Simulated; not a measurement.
Reaction (ligand exchange at a B–C bond): `B/C=C(\F)[SiH3]` + `[OH][GaH2]` → `B[O][GaH2]` + `C=C(F)[SiH3]`

Isolated molecules relaxed with PBE0-D4/def2-TZVP; ΔE leaves out vibrations. CBS: MP2 limit from def2 TZ/QZ plus the TZ coupled-cluster correction, frozen cores. Functionals use def2-TZVPP. B3LYP here is the variant with VWN-RPA as its local correlation; programs differ in this. For Ga outer-core shells are correlated without core-valence functions, which leaves a few kJ/mol of doubt a bond. Scalar relativity is left out up to krypton.

(1) Is it downhill or uphill in electronic energy at CCSD(T)/CBS, and by how much? (Best estimate.)

(2) What do these levels give: r2SCAN-D4, PBE, B3LYP, HF/def2-TZVPP, HF/CBS(def2), CCSD/CBS(def2)? (An estimate is asked.)

Largest T1 diagnostic among the species: 0.016.

## Answers

(1) Computed: Downhill: ΔE = -25.3 kcal/mol.

(2) Computed: r2SCAN-D4 -24.7, PBE -23.8, B3LYP -26.6, HF/def2-TZVPP -29.4, HF/CBS(def2) -29.5, CCSD/CBS(def2) -25.9 kcal/mol.

In def2-TZVPP, CCSD(T) changes the Hartree–Fock value by +3.2 kcal/mol (the triples alone add +0.6 kcal/mol) and MP2 changes it by +3.9 kcal/mol. From PBE to PBE0 (25 % exact exchange), in def2-TZVPP and without D4, ΔE moves by −1.0 kcal/mol.

Wall-clock times of runs on species here (5 to 11 atoms): PBE0-D4/def2-TZVPP single point (4 runs), 2.3 to 3.7 s each on 2 to 4 threads; PBE0-D4/def2-TZVP vibrational analysis (3 runs), 75 s to 1.9 min each on 2 threads. They ran on various Arm Neoverse and Intel Xeon processors (where recorded). Some hosts were shared, and the program was a development build.
